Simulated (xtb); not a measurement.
xtb input (GFN1-xTB):

```bash
xtb mol.xyz --gfn 1 --opt tight --chrg 0 --uhf 0
```
mol.xyz:
```
9

C      1.83579664     0.77479450    -0.35673475
C      0.88668907    -0.12717047    -0.22031329
F      1.10130852    -1.43924674    -0.39632804
C     -0.55156549     0.13968585     0.14284672
F     -0.77289503     1.45049338     0.32031507
F     -0.88893386    -0.49618062     1.27848286
F     -1.38180881    -0.29512501    -0.82123241
H      1.61526606     1.81913909    -0.20496877
H      2.84017519     0.47753254    -0.62096068
```

Output:

```
           -------------------------------------------------
          |                Calculation Setup                |
           -------------------------------------------------

           -------------------------------------------------
          |                 G F N 1 - x T B                 |
           -------------------------------------------------

        Reference                      10.1021/acs.jctc.7b00118
      * Hamiltonian:
        H0-scaling (s, p, d)           1.850000    2.250000    2.000000
        zeta-weighting                 0.000000
      * Dispersion:
        s8                             2.400000
        a1                             0.630000
        a2                             5.000000
        s9                             0.000000
      * Repulsion:
        kExp                           1.500000
        rExp                           1.000000
      * Coulomb:
        alpha                          2.000000
        third order                    atomic
        anisotropic                    false
      * Halogen bond correction:
        rad-scale                      1.300000
        damping                        0.440000

          ...................................................
          :                      SETUP                      :
          :.................................................:
          :  # basis functions                  32          :
          :  # atomic orbitals                  32          :
          :  # shells                           18          :
          :  # electrons                        42          :
          :  # halogen bonds                     0          :
          :  max. iterations                   250          :
          :  Hamiltonian                  GFN1-xTB          :
          :  restarted?                      false          :
          :  GBSA solvation                  false          :
          :  PC potential                    false          :
          :  electronic temp.          300.0000000     K    :
          :  accuracy                    1.0000000          :
          :  -> integral cutoff          0.2500000E+02      :
          :  -> integral neglect         0.1000000E-07      :
          :  -> SCF convergence          0.1000000E-05 Eh   :
          :  -> wf. convergence          0.2000000E-04 e    :
          :  Broyden damping             0.4000000          :
          :  net charge                          0          :
          :  unpaired electrons                  0          :
          ...................................................

 iter      E             dE          RMSdq      gap      omega  full diag
   1    -27.9736238 -0.279736E+02  0.782E+00    5.59       0.0  T
   2    -28.0920827 -0.118459E+00  0.455E+00    5.28       1.0  T
   3    -28.0935095 -0.142676E-02  0.206E+00    5.30       1.0  T
   4    -28.0982520 -0.474256E-02  0.140E-01    5.27       1.0  T
   5    -28.0983951 -0.143053E-03  0.591E-02    5.27       1.0  T
   6    -28.0984039 -0.886482E-05  0.136E-02    5.27       2.5  T
   7    -28.0984048 -0.901001E-06  0.106E-03    5.27      31.4  T
[...]

    * Orbital Energies and Occupations

         #    Occupation            Energy/Eh            Energy/eV
      -------------------------------------------------------------
         1        2.0000           -0.9267318             -25.2177
       ...           ...                  ...                  ...
         9        2.0000           -0.6638915             -18.0654
        10        2.0000           -0.6468402             -17.6014
        11        2.0000           -0.6129612             -16.6795
        12        2.0000           -0.6038296             -16.4310
        13        2.0000           -0.5983157             -16.2810
        14        2.0000           -0.5963432             -16.2273
        15        2.0000           -0.5918160             -16.1041
        16        2.0000           -0.5800325             -15.7835
        17        2.0000           -0.5799170             -15.7803
        18        2.0000           -0.5771402             -15.7048
        19        2.0000           -0.5599273             -15.2364
        20        2.0000           -0.5237260             -14.2513
        21        2.0000           -0.4905437             -13.3484 (HOMO)
        22                         -0.2966015              -8.0709 (LUMO)
        23                         -0.1481115              -4.0303
        24                         -0.0999036              -2.7185
        25                         -0.0705574              -1.9200
        26                         -0.0371415              -1.0107
        27                          0.0247013               0.6722
        28                          0.0435556               1.1852
        29                          0.0647245               1.7612
        30                          0.2832678               7.7081
        31                          0.3970086              10.8032
        32                          0.5507843              14.9876
      -------------------------------------------------------------
                  HL-Gap            0.1939421 Eh            5.2774 eV
             Fermi-level           -0.3935726 Eh          -10.7097 eV

  Mulliken/CM5 charges         n(s)   n(p)   n(d)
     1C    -0.09236 -0.18810   1.047  3.045  0.000
     2C     0.23318  0.24895   1.044  2.723  0.000
     3F    -0.22303 -0.24672   1.819  5.404  0.000
     4C     0.63872  0.69635   1.006  2.355  0.000
     5F    -0.24467 -0.26726   1.814  5.431  0.000
     6F    -0.23125 -0.25200   1.812  5.419  0.000
     7F    -0.23125 -0.25200   1.812  5.419  0.000
     8H     0.07294  0.12871   0.927  0.000  0.000
     9H     0.07773  0.13206   0.922  0.000  0.000

Wiberg/Mayer (AO) data.
largest (>0.10) Wiberg bond orders for each atom

 ---------------------------------------------------------------------------
     #   Z sym  total        # sym  WBO       # sym  WBO       # sym  WBO
 ---------------------------------------------------------------------------
     1   6 C    3.988 --     2 C    1.908     8 H    0.972     9 H    0.970
     2   6 C    3.874 --     1 C    1.908     3 F    0.964     4 C    0.930
     3   9 F    1.110 --     2 C    0.964
     4   6 C    3.773 --     6 F    0.937     7 F    0.937     2 C    0.930
                             5 F    0.927
     5   9 F    1.057 --     4 C    0.927
     6   9 F    1.069 --     4 C    0.937
     7   9 F    1.069 --     4 C    0.937
     8   1 H    1.001 --     1 C    0.972
     9   1 H    0.996 --     1 C    0.970
 ---------------------------------------------------------------------------

Topologies differ in total number of bonds
Writing topology from bond orders to xtbtopo.mol

 dipole moment from electron density (au)
     X       Y       Z
   0.8484   0.5293  -0.1485  total (Debye):    2.570

           -------------------------------------------------
          |                Geometry Summary                 |
           -------------------------------------------------

      molecular mass/u    :      114.0417018
   center of mass at/Å    :       -0.0557283      -0.0268544       0.0105099
  moments of inertia/u·Å² :        0.1351423E+03   0.2067147E+03   0.2536163E+03
rotational constants/cm⁻¹ :        0.1247399E+00   0.8155022E-01   0.6646905E-01

 * 7 selected distances

     #   Z          #   Z                                           value/Å
     1   6 C        2   6 C                                       1.3173740
     2   6 C        3   9 F                                       1.3304103
     4   6 C        5   9 F                                       1.3373850 (max)
     4   6 C        6   9 F                                       1.3338871
     4   6 C        7   9 F                                       1.3338871
     1   6 C        8   1 H                                       1.0784744 (min)
     1   6 C        9   1 H                                       1.0794076

 * 3 distinct bonds (by element types)

   Z      Z             #   av. dist./Å        max./Å        min./Å
   1 H    6 C           2     1.0789410     1.0794076     1.0784744
   6 C    6 C           1     1.3173740     1.3173740     1.3173740
   6 C    9 F           4     1.3338924     1.3373850     1.3304103

optimized geometry written to: xtbopt.xyz

           -------------------------------------------------
          | TOTAL ENERGY              -27.964616335288 Eh   |
          | GRADIENT NORM               0.000206211509 Eh/α |
          | HOMO-LUMO GAP               5.277434012951 eV   |
           -------------------------------------------------

------------------------------------------------------------------------
------------------------------------------------------------------------
 total:
Note: The following floating-point exceptions are signalling: IEEE_DENORMAL
normal termination of xtb
 SCF:
 ANC optimizer:
```
